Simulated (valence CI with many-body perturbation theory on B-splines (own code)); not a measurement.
**Mt60+: E2, M1 decay**

Level of theory: relativistic CI+MBPT: three valence electrons over a frozen Dirac-Fock core [Kr] 4d10, a basis of 7 s, 7 p, 7 d, 7 f, 4 g, 2 h functions for each j, with the one-electron correlation potential Σ1 (screened to all orders), the two-electron term Σ2, the three-electron term Σ3, Breit, model QED; selected single and double excitations, second order for the rest, scaled by the run's own slope (own B-spline code, finite nucleus).

The last digits are not significant, and no measured levels were compared; by estimate large intervals hold to a few tenths of a per cent, small ones and those within an open d or f shell to about a per cent. The list stops below the first excitations out of the core. Only levels of the ground parity were solved; by the run's estimate the other parity begins above the list, which can be wrong where configurations are misplaced. The start configuration was taken from a lighter ion of the sequence.

Lines 1 to 50 of 120 in falling wavelength, among levels below 318.35 eV, chosen from the decays that carry over 1 % of a level's rate. Wavelengths and rates use the calculated energies. Electric multipoles are in the length gauge, E1 and E2 with the static RPA response of the core. Weak lines are less certain than strong ones. Lines between different terms over intervals too small for the method are left out, as are lines whose strength nearly cancels. The highest levels of a list are the least certain. Branching is blank where the lifetime is uncertain.

Levels are named by their leading jj configuration (3d3/2^4 stands for four electrons in 3d with j = 3/2), which in mixed levels can hold well under half, so a name can repeat and another be missing. Letters in brackets count levels of one name in rising energy.

```
λ vac (nm)                       Upper                       Lower  Type   A (s⁻¹)  Branch %
     306.5   (4f5/2^2 4f7/2) J=9/2 [b]  (4f5/2^2 4f7/2) J=11/2 [b]    M1  2.14e+02       1.9
     283.9      (4f5/2^2 4f7/2) J=15/2      (4f5/2^2 4f7/2) J=13/2    M1  2.91e+02     100.0
     193.0             (4f5/2^3) J=5/2             (4f5/2^3) J=3/2    M1  3.87e+01      91.3
     177.4   (4f5/2^2 4f7/2) J=9/2 [b]   (4f5/2^2 4f7/2) J=7/2 [b]    M1  1.72e+03      15.2
     150.5  (4f5/2^2 4f7/2) J=11/2 [b]      (4f5/2^2 4f7/2) J=13/2    M1  4.54e+02       2.3
     144.5      (4f5/2^2 4f7/2) J=13/2  (4f5/2^2 4f7/2) J=11/2 [a]    M1  3.78e+03      98.9
     103.7  (4f5/2^2 4f7/2) J=11/2 [b]   (4f5/2^2 4f7/2) J=9/2 [a]    M1  1.10e+03       5.6
     81.77   (4f5/2^2 4f7/2) J=7/2 [c]   (4f5/2^2 4f7/2) J=9/2 [b]    M1  2.95e+03       3.6
     77.47   (4f5/2^2 4f7/2) J=9/2 [b]   (4f5/2^2 4f7/2) J=9/2 [a]    M1  2.01e+03      17.8
     76.65             (4f5/2^3) J=5/2             (4f5/2^3) J=9/2    E2  3.62e+00       8.5
     73.71  (4f5/2^2 4f7/2) J=11/2 [b]  (4f5/2^2 4f7/2) J=11/2 [a]    M1  1.20e+03       6.1
     63.18   (4f5/2^2 4f7/2) J=7/2 [c]   (4f5/2^2 4f7/2) J=5/2 [b]    M1  1.75e+04      21.5
     59.72   (4f5/2 4f7/2^2) J=7/2 [c]   (4f5/2 4f7/2^2) J=7/2 [a]    M1  6.07e+03       1.6
     59.42   (4f5/2^2 4f7/2) J=9/2 [b]  (4f5/2^2 4f7/2) J=11/2 [a]    M1  4.41e+02       3.9
     59.14   (4f5/2 4f7/2^2) J=5/2 [c]   (4f5/2 4f7/2^2) J=5/2 [b]    M1  1.03e+04       1.7
     55.97   (4f5/2^2 4f7/2) J=7/2 [c]   (4f5/2^2 4f7/2) J=7/2 [b]    M1  2.12e+03       2.6
     54.82   (4f5/2 4f7/2^2) J=5/2 [c]   (4f5/2 4f7/2^2) J=3/2 [b]    M1  2.88e+04       4.9
     50.92   (4f5/2 4f7/2^2) J=7/2 [b]   (4f5/2^2 4f7/2) J=7/2 [c]    M1  8.02e+04      13.1
     46.32            (4f7/2^3) J=15/2      (4f5/2 4f7/2^2) J=17/2    M1  1.33e+04       1.2
     46.20   (4f5/2^2 4f7/2) J=7/2 [c]   (4f5/2^2 4f7/2) J=7/2 [a]    M1  1.25e+03       1.5
     45.48   (4f5/2^2 4f7/2) J=7/2 [c]   (4f5/2^2 4f7/2) J=5/2 [a]    M1  1.12e+04      13.7
     44.18   (4f5/2 4f7/2^2) J=9/2 [c]   (4f5/2^2 4f7/2) J=7/2 [c]    M1  2.05e+04          
     42.99   (4f5/2^2 4f7/2) J=5/2 [a]             (4f5/2^3) J=5/2    M1  3.66e+04       9.3
     42.42   (4f5/2^2 4f7/2) J=3/2 [a]             (4f5/2^3) J=5/2    M1  2.35e+04       6.3
     42.36   (4f5/2^2 4f7/2) J=7/2 [a]             (4f5/2^3) J=5/2    M1  1.22e+04      10.8
     41.63  (4f5/2 4f7/2^2) J=11/2 [a]  (4f5/2^2 4f7/2) J=11/2 [b]    M1  2.87e+04       5.5
     40.60   (4f5/2 4f7/2^2) J=9/2 [b]   (4f5/2^2 4f7/2) J=9/2 [b]    M1  1.29e+05      16.2
     39.55  (4f5/2 4f7/2^2) J=13/2 [a]      (4f5/2^2 4f7/2) J=13/2    M1  9.82e+04       8.9
     39.14   (4f5/2 4f7/2^2) J=7/2 [c]   (4f5/2^2 4f7/2) J=7/2 [c]    M1  9.56e+04      25.4
     39.01   (4f5/2 4f7/2^2) J=3/2 [a]   (4f5/2^2 4f7/2) J=3/2 [b]    M1  1.64e+04       1.9
     38.81   (4f5/2 4f7/2^2) J=3/2 [a]   (4f5/2^2 4f7/2) J=5/2 [b]    M1  4.87e+04       5.8
     37.49   (4f5/2 4f7/2^2) J=7/2 [a]   (4f5/2^2 4f7/2) J=7/2 [b]    M1  6.39e+04       7.7
     37.48  (4f5/2 4f7/2^2) J=11/2 [b]   (4f5/2^2 4f7/2) J=9/2 [b]    M1  9.74e+04          
     37.03      (4f5/2 4f7/2^2) J=15/2      (4f5/2^2 4f7/2) J=15/2    M1  2.35e+05      46.9
     36.52   (4f5/2^2 4f7/2) J=7/2 [b]             (4f5/2^3) J=5/2    M1  4.72e+05      97.9
     35.67   (4f5/2 4f7/2^2) J=5/2 [a]   (4f5/2^2 4f7/2) J=3/2 [b]    M1  5.23e+04       9.9
     35.16   (4f5/2^2 4f7/2) J=5/2 [a]             (4f5/2^3) J=3/2    M1  3.57e+05      90.7
     34.90             (4f7/2^3) J=9/2   (4f5/2 4f7/2^2) J=9/2 [b]    M1  5.69e+04       5.0
     34.78   (4f5/2^2 4f7/2) J=3/2 [a]             (4f5/2^3) J=3/2    M1  3.47e+05      93.7
     34.56            (4f7/2^3) J=15/2      (4f5/2 4f7/2^2) J=15/2    M1  2.94e+05      26.8
     34.49   (4f5/2 4f7/2^2) J=9/2 [a]   (4f5/2^2 4f7/2) J=7/2 [a]    M1  2.02e+05      22.3
     34.20  (4f5/2^2 4f7/2) J=11/2 [a]             (4f5/2^3) J=9/2    M1  7.02e+05     100.0
     34.12            (4f7/2^3) J=11/2  (4f5/2 4f7/2^2) J=11/2 [b]    M1  2.27e+05      19.9
     33.98   (4f5/2^2 4f7/2) J=5/2 [b]             (4f5/2^3) J=5/2    M1  2.73e+05      60.6
     33.83   (4f5/2^2 4f7/2) J=3/2 [b]             (4f5/2^3) J=5/2    M1  1.54e+05      95.6
     33.40  (4f5/2 4f7/2^2) J=11/2 [b]  (4f5/2^2 4f7/2) J=11/2 [b]    M1  2.85e+05          
     33.31       (4f5/2 4f7/2^2) J=1/2   (4f5/2^2 4f7/2) J=3/2 [b]    M1  4.34e+05      82.5
     33.21       (4f5/2 4f7/2^2) J=1/2       (4f5/2^2 4f7/2) J=1/2    M1  5.47e+04      10.4
     33.11   (4f5/2 4f7/2^2) J=5/2 [a]   (4f5/2^2 4f7/2) J=7/2 [b]    M1  7.93e+04      15.0
     33.04   (4f5/2 4f7/2^2) J=9/2 [b]   (4f5/2^2 4f7/2) J=7/2 [b]    M1  5.64e+05      70.4
```

Cost: the run behind this took 55 s of wall time on one thread of Intel Xeon at 2.3 GHz. The host was shared with other jobs, which can slow a run.
